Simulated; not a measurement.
Born–Oppenheimer molecular dynamics of Ge2H6 (8 atoms, charge 0, multiplicity 1). It goes on from the last frame of an earlier run, with new velocities.

The calculation used RHF/def2-SVP.

- ensemble: NVE (velocity Verlet)
- time step: 0.5 fs
- steps asked: 100
- starting velocities drawn for: 700 K
- seed: 296234

Frames 2.5 fs apart, positions in Å, forces in eV/Å.

Velocities at 10 fs (Å/ps):

```
Ge -0.21 -0.91 -1.09
H -18.04 7.30 20.23
H 2.14 8.54 -5.89
H 6.19 -12.84 1.35
Ge 0.28 1.26 1.15
H -3.69 -33.86 -33.18
H 4.44 13.14 18.72
H 3.97 -7.61 -6.05
```

```xyz
8
Properties=species:S:1:pos:R:3:forces:R:3 time_fs=10 energy_less_start_eV=0.315 T=295
Ge 0.083 0.008 -0.068 -0.22 -0.96 1.14
H 0.596 -0.173 1.462 -0.55 0.32 -1.27
H 1.293 -0.160 -0.979 0.20 0.32 -0.11
H -0.699 1.292 -0.311 0.18 0.32 0.13
Ge -1.249 -1.957 -0.834 2.40 -0.44 -0.05
H -2.219 -2.636 0.118 -0.44 0.12 -0.22
H -1.498 -1.764 -2.326 -0.89 0.15 -0.02
H 0.003 -2.933 -1.015 -0.69 0.17 0.40
8
Properties=species:S:1:pos:R:3:forces:R:3 time_fs=12.5 energy_less_start_eV=0.271 T=352
Ge 0.083 0.005 -0.070 0.03 -1.16 1.17
H 0.536 -0.146 1.473 -0.34 0.23 -1.23
H 1.302 -0.130 -0.995 0.01 0.23 0.11
H -0.681 1.274 -0.305 -0.12 0.69 0.00
Ge -1.247 -1.954 -0.831 2.32 -0.73 0.28
H -2.242 -2.716 0.031 -0.39 0.28 -0.06
H -1.514 -1.726 -2.287 -0.88 0.22 -0.59
H -0.008 -2.946 -1.018 -0.63 0.24 0.33
8
Properties=species:S:1:pos:R:3:forces:R:3 time_fs=15 energy_less_start_eV=0.128 T=535
Ge 0.082 0.002 -0.071 -0.34 -0.56 0.11
H 0.457 -0.106 1.415 0.14 0.03 -0.11
H 1.312 -0.086 -1.005 -0.14 0.11 0.26
H -0.669 1.295 -0.298 -0.10 0.43 -0.06
Ge -1.244 -1.951 -0.828 1.35 -0.65 -0.06
H -2.287 -2.779 -0.061 -0.16 0.54 0.04
H -1.581 -1.675 -2.278 -0.59 0.15 -0.30
H -0.056 -2.946 -1.003 -0.16 -0.04 0.13
8
Properties=species:S:1:pos:R:3:forces:R:3 time_fs=17.5 energy_less_start_eV=0.186 T=461
Ge 0.081 -0.002 -0.072 -1.05 0.40 -1.35
H 0.386 -0.064 1.353 0.62 -0.15 1.49
H 1.315 -0.036 -1.000 -0.10 -0.04 0.26
H -0.662 1.339 -0.295 0.10 -0.20 -0.07
Ge -1.239 -1.950 -0.825 -0.03 -0.23 -0.82
H -2.341 -2.809 -0.150 0.08 0.75 0.20
H -1.683 -1.616 -2.286 -0.06 -0.06 0.42
H -0.112 -2.949 -0.979 0.44 -0.47 -0.13
8
Properties=species:S:1:pos:R:3:forces:R:3 time_fs=20 energy_less_start_eV=0.250 T=379
Ge 0.079 -0.006 -0.075 -1.26 0.98 -0.90
H 0.350 -0.030 1.371 0.59 -0.19 1.23
H 1.313 0.012 -0.981 0.11 -0.17 0.13
H -0.649 1.372 -0.296 0.16 -0.60 -0.06
Ge -1.234 -1.948 -0.822 -0.76 -0.04 -1.32
H -2.392 -2.796 -0.226 0.18 0.74 0.46
H -1.789 -1.561 -2.270 0.44 -0.22 0.75
H -0.144 -2.977 -0.963 0.54 -0.50 -0.28
8
Properties=species:S:1:pos:R:3:forces:R:3 time_fs=22.5 energy_less_start_eV=0.242 T=389
Ge 0.077 -0.009 -0.078 -0.90 1.02 0.90
H 0.348 -0.008 1.455 0.26 -0.21 -0.43
H 1.317 0.050 -0.953 0.31 -0.26 0.02
H -0.628 1.372 -0.301 0.01 -0.53 -0.07
Ge -1.230 -1.946 -0.821 -0.51 -0.33 -1.35
H -2.433 -2.740 -0.276 0.13 0.52 0.76
H -1.869 -1.518 -2.212 0.69 -0.22 0.45
H -0.147 -3.033 -0.963 0.02 0.01 -0.29
8
Properties=species:S:1:pos:R:3:forces:R:3 time_fs=25 energy_less_start_eV=0.305 T=308
Ge 0.073 -0.011 -0.080 -0.22 0.60 1.88
H 0.362 0.002 1.518 0.02 -0.21 -1.35
H 1.339 0.072 -0.924 0.26 -0.31 0.03
H -0.607 1.342 -0.310 -0.31 -0.04 -0.13
Ge -1.226 -1.945 -0.821 0.08 -0.71 -0.88
H -2.466 -2.653 -0.280 0.06 0.23 0.99
H -1.911 -1.487 -2.130 0.58 -0.05 -0.32
H -0.149 -3.088 -0.980 -0.47 0.50 -0.23
8
Properties=species:S:1:pos:R:3:forces:R:3 time_fs=27.5 energy_less_start_eV=0.264 T=362
Ge 0.070 -0.013 -0.081 0.47 0.13 1.74
H 0.378 -0.001 1.505 -0.06 -0.18 -1.21
H 1.375 0.076 -0.892 -0.01 -0.31 0.11
H -0.604 1.310 -0.327 -0.54 0.42 -0.19
Ge -1.222 -1.944 -0.821 0.23 -0.83 -0.20
H -2.494 -2.551 -0.226 0.21 0.10 0.94
H -1.918 -1.459 -2.066 0.27 0.12 -1.03
H -0.177 -3.116 -1.011 -0.57 0.55 -0.15
8
Properties=species:S:1:pos:R:3:forces:R:3 time_fs=30 energy_less_start_eV=0.080 T=597
Ge 0.066 -0.014 -0.080 0.62 0.15 0.54
H 0.391 -0.014 1.425 0.03 -0.11 -0.04
H 1.410 0.062 -0.854 -0.26 -0.23 0.09
H -0.631 1.299 -0.355 -0.40 0.28 -0.15
Ge -1.219 -1.944 -0.822 -0.51 -0.29 0.07
H -2.509 -2.443 -0.118 0.58 0.10 0.53
H -1.908 -1.426 -2.060 0.17 0.01 -0.92
H -0.238 -3.112 -1.051 -0.23 0.09 -0.11
8
Properties=species:S:1:pos:R:3:forces:R:3 time_fs=32.5 energy_less_start_eV=0.043 T=645
Ge 0.063 -0.016 -0.079 0.22 0.49 -1.11
H 0.406 -0.034 1.345 0.22 -0.04 1.53
H 1.431 0.035 -0.812 -0.30 -0.09 -0.07
H -0.681 1.304 -0.392 0.01 -0.24 0.01
Ge -1.215 -1.945 -0.823 -1.51 0.74 -0.10
H -2.490 -2.329 0.021 0.83 0.05 -0.03
H -1.887 -1.393 -2.105 0.26 -0.31 -0.13
H -0.311 -3.106 -1.098 0.27 -0.60 -0.11
8
Properties=species:S:1:pos:R:3:forces:R:3 time_fs=35 energy_less_start_eV=0.047 T=640
Ge 0.061 -0.017 -0.079 0.10 0.56 -1.02
H 0.433 -0.057 1.348 0.03 0.04 1.35
H 1.435 0.003 -0.774 -0.13 0.08 -0.26
H -0.730 1.295 -0.427 0.32 -0.54 0.19
Ge -1.213 -1.944 -0.824 -1.58 1.18 -0.34
H -2.423 -2.212 0.159 0.71 -0.12 -0.46
H -1.850 -1.377 -2.159 0.23 -0.50 0.52
H -0.371 -3.132 -1.152 0.31 -0.70 0.02
8
Properties=species:S:1:pos:R:3:forces:R:3 time_fs=37.5 energy_less_start_eV=0.054 T=631
Ge 0.058 -0.017 -0.079 0.58 0.16 0.43
H 0.460 -0.076 1.424 -0.44 0.15 -0.22
H 1.432 -0.025 -0.751 0.07 0.23 -0.34
H -0.762 1.257 -0.452 0.33 -0.34 0.24
Ge -1.212 -1.943 -0.825 -0.65 0.65 -0.53
H -2.315 -2.103 0.271 0.23 -0.37 -0.57
H -1.802 -1.391 -2.184 -0.04 -0.43 0.64
H -0.414 -3.196 -1.203 -0.08 -0.05 0.35
```

Of the whole run (50 fs, mean temperature of the second half 463 K): The conserved energy stayed within 0.18 meV per atom of its start (net change 0.1 meV per atom), so the integration is sound. A run of 0.05 ps of so small a system gives no equilibrium averages.

Run time: 4.3 min on 1 thread of Intel(R) Xeon(R) Platinum 8375C CPU @ 2.90GHz (Ice Lake) (shared host), peak memory 0.22 GiB.
